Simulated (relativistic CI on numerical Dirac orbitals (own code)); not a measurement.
## Electric-dipole transitions in Rg⁸³⁺

Method of calculation: Dirac-Coulomb-Breit CI, KLI orbitals optimised for each configuration, model QED (radiative potential, 1s self-energy scaled to tabulated hydrogen-like ionisation energies up to Z = 110 and extrapolated), unscaled Slater integrals (own radial code, finite nucleus).

Configuration list (outside the closed core [Ne]): 3s2 3p6 3d10, 3s2 3p6 3d9 4s, 3s2 3p6 3d9 4p, 3s2 3p6 3d9 4d, 3s2 3p5 3d10 4s, 3s2 3p6 3d9 4f, 3s2 3p6 3d8 4s2, 3s2 3p5 3d10 4p, 3s2 3p6 3d8 4s 4p, 3s2 3p6 3d8 4s 4d, 3s2 3p6 3d9 5s, 3s2 3p6 3d8 4p2, 3s2 3p5 3d10 4d, 3s2 3p5 3d9 4s2, 3s2 3p6 3d9 5p, 3s2 3p5 3d10 4f, 3s2 3p6 3d8 4p 4d, 3s 3p6 3d10 4s, 3s2 3p6 3d9 5d, 3s2 3p5 3d9 4s 4p, 3s2 3p6 3d9 5f, 3s2 3p6 3d9 5g, 3s2 3p6 3d8 4d2, 3s2 3p5 3d9 4s 4d, 3s2 3p5 3d9 4p2, 3s2 3p4 3d10 4s2, 3s 3p6 3d10 4p, 3s2 3p6 3d9 6s, 3s 3p6 3d9 4s2, 3s2 3p5 3d10 5s, 3s2 3p6 3d9 6p, 3s2 3p5 3d9 4p 4d, 3s2 3p6 3d9 6d, 3s2 3p4 3d10 4s 4p, 3s2 3p5 3d10 5p, 3s 3p6 3d10 4d. Levels of other configurations are missing.

| λ vac (Å) | Lower | Upper | A (s⁻¹) | E lower (10³ cm⁻¹) | E upper (10³ cm⁻¹) |
| --- | --- | --- | --- | --- | --- |
| 1.8742 | 3s2 3p6 3d10 1S_0 [1] | 3s2 3p5 3d10 4d 1P°_1 [69] | 8.32e+14 | 0.0 | 53356.4 |
| 1.9841 | 3s2 3p6 3d10 1S_0 [1] | 3s2 3p6 3d9 4f 1P°_1 [59] | 2.36e+15 | 0.0 | 50400.4 |
| 2.1164 | 3s2 3p6 3d10 1S_0 [1] | 3s2 3p6 3d9 4f 1P°_1 [47] | 2.10e+15 | 0.0 | 47249.9 |
| 2.4652 | 3s2 3p6 3d9 4s 3D_3 [2] | 3s2 3p5 3d9 4s2 3F°_4 [218] | 1.73e+14 | 31379.5 | 71944.3 |
| 4.5800 | 3s2 3p6 3d9 4d 3G_4 [18] | 3s2 3p6 3d9 5f 3H°_5 [113] | 1.21e+14 | 42814.2 | 64648.4 |
| 4.8286 | 3s2 3p6 3d9 4d 3G_5 [23] | 3s2 3p6 3d9 5f 3H°_6 [123] | 1.32e+14 | 44176.2 | 64886.3 |
| 5.2419 | 3s2 3p6 3d9 4f 3H°_4 [55] | 3s2 3p6 3d9 5g 3I_5 [194] | 2.27e+14 | 50075.3 | 69152.4 |
| 5.2459 | 3s2 3p6 3d9 4f 3H°_5 [34] | 3s2 3p6 3d9 5g 3I_6 [133] | 2.26e+14 | 46397.9 | 65460.3 |
| 5.2609 | 3s2 3p6 3d9 4f 3G°_4 [38] | 3s2 3p6 3d9 5g 3H_5 [137] | 1.92e+14 | 46484.7 | 65493.0 |
| 5.3335 | 3s2 3p6 3d9 4f 3H°_6 [41] | 3s2 3p6 3d9 5g 3I_7 [140] | 2.29e+14 | 46826.5 | 65576.0 |
| 5.3407 | 3s2 3p6 3d9 4f 3H°_5 [61] | 3s2 3p6 3d9 5g 3I_6 [199] | 2.29e+14 | 50548.1 | 69272.3 |
| 5.3502 | 3s2 3p6 3d9 4f 3F°_4 [43] | 3s2 3p6 3d9 5g 3G_5 [148] | 1.89e+14 | 46920.1 | 65610.9 |
| 5.3566 | 3s2 3p6 3d9 4f 3G°_5 [44] | 3s2 3p6 3d9 5g 3H_6 [147] | 2.06e+14 | 46941.6 | 65610.2 |
| 10.132 | 3s2 3p6 3d9 4p 3P°_2 [4] | 3s2 3p6 3d9 4d 3D_2 [21] | 2.27e+13 | 33008.4 | 42878.0 |
| 10.199 | 3s2 3p6 3d9 4p 3F°_2 [8] | 3s2 3p6 3d9 4d 3G_3 [37] | 2.75e+13 | 36678.0 | 46483.0 |
| 10.209 | 3s2 3p6 3d9 4p 3F°_3 [5] | 3s2 3p6 3d9 4d 3G_4 [18] | 2.73e+13 | 33019.3 | 42814.2 |
| 10.684 | 3s2 3p6 3d9 4s 1D_2 [3] | 3s2 3p6 3d9 4p 1P°_1 [15] | 3.57e+13 | 31411.4 | 40771.2 |
| 10.765 | 3s2 3p6 3d9 4s 3D_3 [2] | 3s2 3p6 3d9 4p 3D°_3 [13] | 1.37e+13 | 31379.5 | 40669.2 |
| 10.849 | 3s2 3p6 3d9 4s 3D_2 [7] | 3s2 3p6 3d9 4p 3F°_3 [28] | 2.41e+13 | 35075.4 | 44293.1 |
| 10.853 | 3s2 3p6 3d9 4s 3D_3 [2] | 3s2 3p6 3d9 4p 3F°_4 [12] | 2.40e+13 | 31379.5 | 40593.4 |

Terms are leading LS components. Brackets give the number of a level in order of energy, since labels repeat. The list gives strong lines, with weight on those to low levels, without lines whose two gauges differ by over a factor of 2.5, among the lowest 400 of 2323 levels, so that lines to higher ones, which can be the strongest, are missing. Levels whose partners in the same complex of configurations lie outside the list can be far off, and so can their lines. Rates are taken at the computed energies, electric ones in the length gauge.

At this charge energies of transitions that change n are usually good to better than 1 %, and those within a shell (Δn = 0) to a few per cent.

Q: From the table, what is the radiative lifetime of 3s2 3p5 3d10 4d 1P°_1?

A: The listed rates from this level add up to about 8.32e+14 s⁻¹, 99 % of its decay; with all channels τ = 1.18e-15 s.

LS names give the leading component of a level, which can be under half, so a name can repeat, a term be missing and a line seem to break the LS rules.

The run behind this took 4.8 s on one thread (processor not recorded).
